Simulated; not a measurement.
Program: an electronic-structure code. Geometries: PBE0-D4/def2-TZVP. ΔE: electronic, gas phase. CCSD(T)/CBS adds triple-zeta CCSD(T) − MP2 to the extrapolated MP2 energy (def2 sets, frozen cores). DFT in def2-TZVPP. B3LYP here is the variant with VWN-RPA as its local correlation; programs differ in this. Scalar relativity is left out up to krypton. Each species was taken in one conformer, which may not be the lowest.

`[BH2][Zn][CH2]C` + `FC[SiH2]F` → `C[CH2][Zn][F]` + `B[SiH2]CF`  (redistribution)

`[BH2][Zn][CH2]C`:

```xyz
11

B    -2.293    1.329    1.474
Zn   -0.783    0.149    0.671
C     0.648   -0.963   -0.089
C     1.449   -0.320   -1.222
H    -2.090    2.414    1.949
H    -3.443    0.985    1.504
H     1.323   -1.248    0.728
H     0.200   -1.903   -0.435
H     0.814   -0.059   -2.074
H     1.943    0.601   -0.902
H     2.232   -0.985   -1.603
```

`FC[SiH2]F`:

Cartesian coordinates in Å:
```
F -0.606 -0.731 -1.694
C 0.024 -0.856 -0.463
Si -0.021 0.762 0.497
F 0.925 1.838 -0.211
H 1.054 -1.187 -0.634
H -0.484 -1.644 0.108
H 0.503 0.508 1.862
H -1.396 1.311 0.535
```

`C[CH2][Zn][F]`:

```xyz
9

C    -0.663   -0.030   -0.943
C     0.503    0.392   -0.052
Zn    0.539   -0.422    1.695
F     0.576   -1.163    3.287
H    -1.630    0.218   -0.500
H    -0.617    0.472   -1.916
H    -0.663   -1.105   -1.137
H     1.458    0.160   -0.534
H     0.496    1.476    0.100
```

`B[SiH2]CF`:

Z-matrix (Å, degrees):
```
Si
C 1 1.898
B 1 2.011 2 112.6
H 1 1.492 2 109.0 3 -121.1
H 1 1.491 2 109.1 3 121.5
F 2 1.391 1 111.4 3 179.9
H 2 1.096 1 110.9 3 59.5
H 2 1.096 1 110.9 3 -59.7
H 3 1.196 1 119.4 2 179.4
H 3 1.196 1 123.5 2 -0.7
```

```
             level  ΔE (eV)
            r2SCAN     0.31
             B3LYP     0.35
SCS-MP2/def2-TZVPP     0.42
CCSD(T)/def2-TZVPP     0.39
```

Problem. What does CCSD(T)/CBS give? (Estimate.)

Solution. Computed: +0.35 eV. The listed levels differ from it by -0.04, 0.00, 0.07, 0.04 eV.

Largest T1 diagnostic among the species: 0.015.

From PBE to PBE0 (25 % exact exchange), in def2-TZVPP and without D4, ΔE moves by +0.07 eV.

Wall times of runs on species here (8 to 11 atoms): PBE0-D4/def2-TZVPP single point (4 runs), 2.8 to 3.2 s each on 2 to 4 threads; PBE0-D4/def2-TZVP relaxation (4 runs), 16 to 60 s each on 2 to 4 threads; CCSD(T)/def2-TZVPP single point (2 runs), 78 to 93 s each on 2 threads; PBE0-D4/def2-TZVP vibrational analysis (3 runs), 99 s to 1.9 min each on 2 to 4 threads. They ran on Arm Neoverse V1 or Arm Neoverse V2. The hosts were shared, and the program was a development build.
